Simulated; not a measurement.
## A correction line for B2PLYP/def2-TZVPP: atomisation enthalpy at 298 K

The atomisation enthalpy at 298 K in kJ/mol of 6 fluorocarbon molecules: x at B2PLYP/def2-TZVPP, y from tabulated heats of molecules and atoms (Active Thermochemical Tables, CRC Handbook of Chemistry and Physics). Shapes, held fixed at every level: PBE0-D4/def2-TZVP. Flexible molecules stand in one conformer, not always the lowest. Computed values hold a harmonic thermal term (PBE0-D4/def2-TZVP) and the atoms' spin-orbit lowering. Programs: an electronic-structure code.

| molecule | x (kJ/mol) | y (kJ/mol) |
| --- | --- | --- |
| CH2F2 (difluoromethane) | 1744 | 1763 |
| CF4 (tetrafluoromethane) | 1938 | 1968 |
| C2H2F2 (vinylidene fluoride) | 2357 | 2361 |
| C2HF3 (trifluoroethylene) | 2362 | ? |
| C2H3F3 (1,1,2-trifluoroethane) | 2960 | 3057 |
| C4F8 (octafluorocyclobutane) | 4978 | 5045 |

Q: Fit y = c + s·x to the known rows and predict y for C2HF3.

A: 
1. Means of the 5 rows: x = 2795.40, y = 2838.8.
2. Σ(Δx)² = 6823607, Σ(Δx·Δy) = 6938355, so the slope is 6938355/6823607 = 1.0168.
3. Intercept: 2838.8 − (1.0168) × 2795.40 = -3.6. The largest residual of the fit is 51.
4. C2HF3: -3.6 + 1.0168 × 2362 = 2398 kJ/mol.

The tabulated heats give 2378 kJ/mol, so the prediction is off by +20 kJ/mol, within the largest residual. Uncorrected, B2PLYP/def2-TZVPP misses C2HF3 by -16 kJ/mol, and the other rows by 43 on average. With references in doubt, neither the misses nor the line can be laid on the level alone. C4F8 lies far out in x and weighs most in the slope. Left out in turn, the other rows are missed by 49 kJ/mol on average, worse than no correction. The heats of C4F8 (octafluorocyclobutane) come from older tables and can be uncertain by 10 kJ/mol or more. The tabulated values of C2H2F2, C2HF3, C2H3F3 are in doubt (older tables, estimates, or at odds with other calculations) and kept here.

Cost: 12 timed runs behind this (inputs of 5 to 12 atoms) took 0.8 to 86 s of wall time each (median 8.5 s), on 2 to 4 threads of AMD EPYC 7R13 (where recorded), plus one NVIDIA H100 GPU for 2 of the runs. Launch command of the longest: `dft run in.yaml --threads 4 --pin off --events-out ev --progress --plain --max-ram 66560MiB --backend cuda --devices 0, --max-vram 37GiB`. Some hosts and some GPUs were shared, so the times are rough. The program was a development build.
